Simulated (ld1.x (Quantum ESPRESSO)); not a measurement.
lawrencium (Lr): RRKJ pseudisation with PBE, scalar-relativistic reference atom.

* Element: Lr (Z = 103)
* Generator: ld1.x (Quantum ESPRESSO) 7.5
* Type: norm-conserving RRKJ (Kleinman–Bylander form)
* Functional: PBE
* Relativity: scalar-relativistic
* Frozen core: [Xe] 4f14 5d10
* Valence charge: 25
* Reference configuration: 5f14 6s2 6p6 6d0 7s1.5 7p1.5
* Partial waves: 6p (bound): rc 2.56 bohr; 6d (bound, empty): rc 2.82 bohr; 5f (bound): rc 1.28 bohr; 6s (bound): rc 1.80 bohr
* Local potential: the s channel
* Core correction: a·sin(br)/r model core, default radius (core density twice the valence density)
* rho0: 0.01

Occupied shells without a wave of their own: 7p, 7s. They enter only through the test configuration that unscreens the potential, and ld1.x also counts them in the model core charge.

Results:

* Cutoffs needed: 140 Ry and 200 Ry (the cutoffs (Ry, on a coarse ladder) from which the occupation-weighted sum of valence levels, in a spherical-Bessel basis at the reference potential, stays within 10 and 1 mRy of its value at 400 Ry)
* Ghost test: no extra level below or beside the all-electron valence levels (p, d, f, s tested) (spherical-Bessel basis up to 400 Ry, 20 bohr box)
* Largest excitation error: -5860 meV (all-electron minus pseudo) for 5f14 6s2 6p6 6d0 7s0 7p0, out of 7 test configurations

The potential misses its own reference levels by up to 1.8 eV, so it is not fit for use. ld1.x takes every shell without a wave as core, so the model core holds the 7p, 7s electrons as well and exchange and correlation see them twice. This cancels in the reference configuration, but the file is broken for other ones, and its errors say nothing about a proper core correction.

Generation and tests took about 2.1 s on one core of a shared server CPU.
